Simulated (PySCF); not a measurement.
PBE against PBE0 for molecules with a metal or metalloid centre: dipole moment.

Values in D, from PySCF. Where two bases are given, the first is that of PBE. PBE0 is a level with its own limits.

```
system                                              basis   PBE  PBE0  PBE − PBE0
----------------------------------------------  ---------  ----  ----  ----------
[CH3][Al]([CH3])[Si](F)(F)F singlet             def2-TZVP  3.62  3.74       -0.12
Ge(OH)2(SMe)2 singlet                           def2-TZVP  0.37  0.34        0.02
In(F)(iPr)2 singlet                              def2-SVP  3.24  3.51       -0.27
[Cl][Ge]([Cl])([Cl])[O][SiH2][O][GeH3] singlet  def2-TZVP  1.35  1.38       -0.03
C[SiH2]c1ccc(B(O)O)cc1 singlet                   def2-SVP  1.47  1.45        0.02
Si(Cl)(Me)2(Vi) singlet                         def2-TZVP  1.80  1.89       -0.09
Ge(F)(Br)(Me)2 singlet                          def2-TZVP  3.10  3.22       -0.12
Sn(Cl)(Br)(Et)2 singlet                          def2-SVP  3.68  3.90       -0.22
Si(H)(Vi)(OH)(OMe) singlet                      def2-TZVP  1.00  0.99        0.01
C[SiH2]CC[SiH2]F singlet                         def2-SVP  1.82  1.93       -0.11
Ga(All)(F)2 singlet                             def2-TZVP  3.22  3.33       -0.10
Ge(H)2(OH)(OMe) singlet                         def2-TZVP  1.59  1.71       -0.12
Al(H)2(Vi) singlet                              def2-TZVP  0.92  0.88        0.04
Si(OH)(OMe) singlet                             def2-TZVP  2.04  2.05       -0.02
Ga(H)(Br)2 singlet                              def2-TZVP  1.31  1.44       -0.12
Al(F)(Me)(Et) singlet                           def2-TZVP  1.90  1.98       -0.07
Be(SH)(SiH3) singlet                            def2-TZVP  0.78  0.75        0.02
Si(H)(Br)2(Et) singlet                          def2-TZVP  2.04  2.12       -0.08
F[SiH](F)[SiH2][Si](Cl)(Cl)Cl singlet           def2-TZVP  1.52  1.68       -0.16
Si(CCH)2(Me)2 singlet                           def2-TZVP  0.49  0.45        0.04
Ga(CF3)2(H) singlet                             def2-TZVP  1.70  1.96       -0.26
Si(F)(OH) singlet                               def2-TZVP  0.85  0.80        0.04
Al(Cl)2(Ph) singlet                             def2-TZVP  2.60  2.64       -0.04
B(GeH3)2(Me) singlet                            def2-TZVP  1.43  1.44       -0.01
```

The mean difference from PBE0 is -0.07 D (median -0.08) and the mean absolute one 0.09 D (median 0.08); PBE lies above in 7 and below in 17 of 24 cases. It is closest for B(GeH3)2(Me) singlet (-0.01), Si(H)(Vi)(OH)(OMe) singlet (0.01), Si(OH)(OMe) singlet (-0.02) and furthest off for In(F)(iPr)2 singlet (-0.27), Ga(CF3)2(H) singlet (-0.26), Sn(Cl)(Br)(Et)2 singlet (-0.22).
